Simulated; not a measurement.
CH$_{2}$GeO$_{2}$ (`O=[C]1[O][GeH2]1`), relaxed with RKS PBE-D4/def2-SVP from a rough embedded geometry. The force threshold is 0.03 eV/Å; the program also tests the step.

Charge 0, multiplicity 1.

Start:

```xyz
6

O    -1.593    0.701   -1.334
C    -0.802   -0.007   -0.551
O    -0.525   -1.354    0.157
Ge    0.612   -0.020    0.455
H     0.405    0.764    1.741
H     1.902   -0.084   -0.469
```

```
        step  energy (eV)  largest force (eV/Å)  largest move (Å)
           1  -61653.7663                 6.854             0.000
           2  -61655.2532                 3.197             0.195
           3  -61655.8873                 2.396             0.196
           4  -61656.0364                 1.995             0.135
           5  -61656.0913                 1.124             0.038
           6  -61656.1405                 0.845             0.058
           7  -61656.1721                 0.283             0.064
           8  -61656.1758                 0.110             0.036
9 (rejected)  -61656.1755                 0.235             0.017
          10  -61656.1764                 0.038             0.008
          11  -61656.1769                 0.033             0.008
          12  -61656.1769                 0.026             0.004
```

End:

```xyz
6

O    -1.860    0.388   -1.401
C    -1.024   -0.045   -0.673
O    -0.643   -1.066   -0.027
Ge    0.741    0.477    0.318
H     0.725    0.500    1.883
H     2.061   -0.254   -0.100
```

Run time 34 s (2 threads of an Intel Xeon on a shared host); peak host memory 0.13 GiB.
